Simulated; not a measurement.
Results of a calculation; reference values are marked as such.
Charge is removed step by step from the 2p (averaged over the sub-levels emptied) level of Mt, starting from [Rn] 5f14 6d7 7s2. Level of theory: Dirac Kohn-Sham, PBE, spin-unpolarised, spherical densities, finite nucleus; open shells are shared between the two j in proportion to 2j + 1; Fermi nuclear charge, rms radius 6.02 fm (estimated from 0.836 A^(1/3) + 0.57 fm) (a radial shooting solver on a logarithmic mesh with Libxc functionals).

removed (e),E - E(0) (eV),eigenvalue (eV),E minus straight line (eV)
0,0.000,-28485,0.000
0.1,2850.7,-28528,-19.055
0.2,5705.5,-28570,-33.888
0.3,8564.6,-28612,-44.495
0.4,11428.0,-28655,-50.871
0.5,14295.5,-28697,-53.010
0.6,17167.4,-28739,-50.908
0.7,20043,-28782,-44.561
0.8,22924,-28824,-33.964
0.9,25808,-28867,-19.111
1,28697,-28910,0.000

Removing the whole electron costs 28697 eV by Delta-SCF, against 28485 eV from minus the eigenvalue at the starting occupation. Slater's transition state (half an electron removed) gives 28697 eV. Integrating minus the eigenvalue over the occupation (Janak's theorem) gives 28697 eV. The mean slope of the eigenvalue, de/dn, is 424 eV per electron.

Cost: 11 timed runs behind this took 0.26 to 0.28 s of wall time each (median 0.27 s), on one thread (processor not recorded).
